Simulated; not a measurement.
Calculation: the program with PBE0-D3(BJ)/def2-SVP // PBE-D3(BJ)/def2-SVP. Gas-phase values, no solvent.

Reference species: (HGeO1.5)8 cube (neutral, multiplicity 1).

```json
{
  "dipole_moment": "0.00 D",
  "LUMO": "-0.88 eV",
  "HOMO–LUMO gap": "7.84 eV",
  "HOMO": "-8.73 eV"
}
```

After one change: the dipole moment is nearly the same; the LUMO goes up by 0.20 eV; the HOMO–LUMO gap falls to 7.36 eV; the HOMO rises by 0.69 eV.

Problem. Name the change that produced these shifts. The new species is one of these.
A) (CH2=CHGeO1.5)8 cube
B) (CF3GeO1.5)8 cube
C) (SiH3GeO1.5)8 cube
D) (FGeO1.5)8 cube

Solution. C, (SiH3GeO1.5)8 cube
